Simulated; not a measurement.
Values are calculated unless marked as measured or tabulated.
Cf, 98 electrons, occupied as [Rn] 5f10 6d1 7s1 (not the ground configuration). Level of theory: Dirac Kohn-Sham, PBEsol, spin-unpolarised, spherical densities, finite nucleus; open shells are shared between the two j in proportion to 2j + 1; Fermi nuclear charge, rms radius 5.84 fm (estimated from 0.836 A^(1/3) + 0.57 fm) (a radial shooting solver on a logarithmic mesh with Libxc functionals).

Normalised radial functions P(r) = r R(r) (large component), r in bohr:

r	5f5/2	7s1/2
0.0008416	0.0000	0.0211
0.001382	0.0000	0.0279
0.002269	0.0000	0.0350
0.003697	0.0000	0.0400
0.006071	0.0000	0.0380
0.00997	0.0002	0.0212
0.01637	0.0013	-0.0151
0.02688	0.0066	-0.0546
0.04415	0.0303	-0.0424
0.0725	0.1143	0.0493
0.1181	0.3097	0.0650
0.1939	0.5125	-0.0954
0.3185	0.2629	-0.0039
0.523	-0.5438	0.1506
0.8588	-0.9944	-0.1916
1.41	-0.7036	-0.1086
2.316	-0.2943	0.4172
3.773	-0.0848	0.5461
6.195	-0.0150	0.2611
10.17	-0.0011	0.0415
16.71	0.0000	0.0014

5f5/2: eigenvalue -4.729 eV, 1 radial node at r = 0.382 bohr, <r> = 1.18 bohr, 90 % of the charge inside 1.92 bohr. 7s1/2: eigenvalue -4.029 eV, 6 radial nodes at r = 0.0137, 0.0572, 0.147, 0.321, 0.673, 1.57 bohr, <r> = 3.96 bohr, 90 % of the charge inside 5.90 bohr.

Time and hardware: the run behind this needed 0.32 s of wall time on one thread (processor not recorded).
